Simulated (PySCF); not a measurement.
**Question.** Write a Z-matrix for `COCC[S-]` as optimised with GFN2-xTB. (Charge -1.)

**Answer.** 
Z-matrix in Å and degrees, rows numbered from 1:
```
C 
O   1  1.4127
C   2  1.4163  1  112.31
C   3  1.5310  2  114.54  1    68.96
S   4  1.8108  3  114.07  2   -86.29
H   1  1.0908  2  107.20  3  -161.25
H   1  1.0964  2  110.86  3   -40.65
H   1  1.0998  2  110.40  3    79.55
H   3  1.0995  2  104.32  1  -170.73
H   3  1.1012  2  109.99  1   -54.41
H   4  1.0996  3  108.03  2   153.44
H   4  1.0980  3  108.85  2    36.40
```

Of the pairs four or more bonds apart, S5···H7 is among the closest relative to their van der Waals radii: 2.36 Å, 79 % of the sum of Bondi's values.

The geometry is computed with GFN2-xTB (gas phase).

Point group: C1 (no symmetry element, even within 0.4 Å). No frequency check. Torsions: C1–O2–C3–C4 69°, O2–C3–C4–S5 -86°.

One conformer stands for the species.

***

Problem. What does the PBE0-D3(BJ)/def2-SVP structure of [AuCl4]- (`[Cl][Au-]([Cl])([Cl])[Cl]`) look like in three dimensions? (Charge -1 and singlet state.)

Solution. 
```xyz
5
AuCl4 angstrom
Au     0.000    0.000    0.001
Cl     2.320   -0.026    0.004
Cl     0.026    2.320    0.010
Cl    -2.320    0.026   -0.004
Cl    -0.026   -2.320   -0.010
```

Any rigid rotation of these coordinates is as good. Atoms count from 1 in this order. Au1 (gold bonded to 4 Cl) is square planar (angles from 90.0° to 179.9°). All 4 Au–Cl bonds measure 2.320 Å. The 5 heavy atoms lie in one plane (0.001 Å rms).

Bonds between heavy atoms (Å): Au1–Cl2 2.320, Au1–Cl3 2.320, Au1–Cl4 2.320, Au1–Cl5 2.320.

Method used: PBE0-D3(BJ)/def2-SVP geometry optimisation, gas phase, def2 core potentials past Kr in PySCF.

Point group: D4h (every atom within 0.08 Å of its image). No frequency check. The geometry's basis has no diffuse functions, a weakness for an anion.

Time and hardware: of two timed runs behind this (inputs of 5 to 12 atoms), the shorter needed 11 s of wall time and the longer 24 s, on one thread (processor not recorded). Of these: PBE0-D3(BJ)/def2-SVP geometry optimisation, 24 s.
